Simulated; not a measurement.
Molecule: sum formula MoO₂F, charge 0, multiplicity 2. The spin state was set by rule; other spins were not relaxed. SMILES: [O]=[Mo](=[O])[F]
Structure (B3LYP-D3(BJ)/def2-TZVP minimum search):
```
Mo
O 1 1.6863
O 1 1.6863 2 110.58
F 1 1.8676 2 118.91 3 142.88
```
Charge 0, spin multiplicity 2.

Quantity: vertical electron affinity (to the singlet state of charge -1; a negative value means that the extra electron is unbound and the number depends on the basis; each state is the SCF solution reached for its spin; the UHF <S^2> is 1.50 for the doublet (pure: 0.75); for the singlet the Hartree-Fock reference is unstable and T1 is 0.035; for the doublet T1 is 0.075), in eV. UHF or UKS for open shells. Spin-orbit coupling is left out. In def2 rows, elements after Kr have scalar-relativistic effective core potentials. Anions need diffuse functions: def2-D sets add few. 

```json
[
 {"level": "r2SCAN/def2-TZVPD", "program": "unnamed code", "vertical electron affinity (eV)": "1.82"},
 {"level": "B3LYP/def2-TZVPD", "program": "unnamed code", "vertical electron affinity (eV)": "2.13"},
 {"level": "PBE0/def2-TZVPD", "program": "unnamed code", "vertical electron affinity (eV)": "(withheld)"},
 {"level": "BHLYP/def2-TZVPD", "program": "unnamed code", "vertical electron affinity (eV)": "2.15"},
 {"level": "wB97X/def2-TZVPD", "program": "unnamed code", "vertical electron affinity (eV)": "2.23"}
]
```

Task: What belongs in the gaps?

Result: 
- PBE0/def2-TZVPD, vertical electron affinity (eV): 1.97
